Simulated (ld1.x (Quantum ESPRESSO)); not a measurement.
Results of a calculation; reference values are marked as such.
**Hardness and transferability of assorted potentials**

Generated with ld1.x 7.5 (TM, RRKJ, ultrasoft, PAW), atompaw 4.2 or ONCVPSP 4.0.1. The cutoff is in Ry: for ld1.x and atompaw files where the sum of valence levels is converged to 10 mRy in a Bessel basis, for ONCV files where the hardest occupied wave has 1 mHa per electron of residual kinetic energy. The error is the largest all-electron minus pseudo excitation energy over each file’s own four to seven test configurations (ionisations up to +4, promotions, holes and added fractions of an electron), all of which were solved. The labels leave out finer settings (local radius, basis sizes, second energies), which also bear on the numbers. Spin-polarised tests are not counted. The rows are a selection from randomly drawn settings: files with unsolved tests, undetermined cutoffs or missed reference levels are left out.

A true bound ghost makes a file unfit for plane-wave use even where its test errors are small: the radial tests pick states by their node count and pass the ghost by.

| element | potential | cutoff (Ry) | largest error (meV) | bound ghosts |
| --- | --- | --- | --- | --- |
| Al | TM, PBE, fully relativistic, rc 1.65/2.80/2.45 (spd), local smoothed, core correction yes, reference 3s2 3p1 | 10 | +15 | none |
| Pd | RRKJ, PBE, scalar-relativistic, rc 2.40/1.15/1.10 (spd), local s, core correction no, reference 4p6 4d9.5 5s0 5p0 | 140 | -615 | none |
| Ag | TM semilocal, PBE, scalar-relativistic, rc 1.25/1.60/1.55 (spd), local s, core correction yes, reference 4s2 4p6 4d8 5s0 5p0 | 100 | +1193 | none |
| Cd | TM, revPBE, fully relativistic, rc 1.90/1.40/1.80/1.80 (spdf), local smoothed, core correction yes, reference 4p6 4d10 5s2 5p0 | 70 | +357 | s |
| Pb | ultrasoft, PBE, fully relativistic, rc 1.95/2.60/1.45 (spd), local smoothed, core correction yes, reference 5d10 6s2 6p2 | 55 | -50 | none |
| Rn | TM, PBE, scalar-relativistic, rc 1.60/1.75/1.75 (spd), local s, core correction yes, reference 6s2 6p6 | 50 | -204 | d |

(1) Fill in the row for Ta: TM, PBE, scalar-relativistic, rc 2.90/3.60/2.05/2.70 (spdf), local smoothed, core correction no, reference 5d3 6s1 6p0.

(2) Fill in the row for Os: RRKJ, PBE, scalar-relativistic, rc 2.50/4.00/2.15 (spd), local s, core correction yes, reference 5d6.5 6s1.5 6p0.

## Answers

(1) cutoff 30 Ry, largest error +448 meV, bound ghosts: none.

(2) cutoff 30 Ry, largest error -762 meV, bound ghosts: none.

Timing: 8 timed runs behind this needed 1.5 to 4.1 s of wall time each (median 2.1 s), on one thread (processor not recorded).
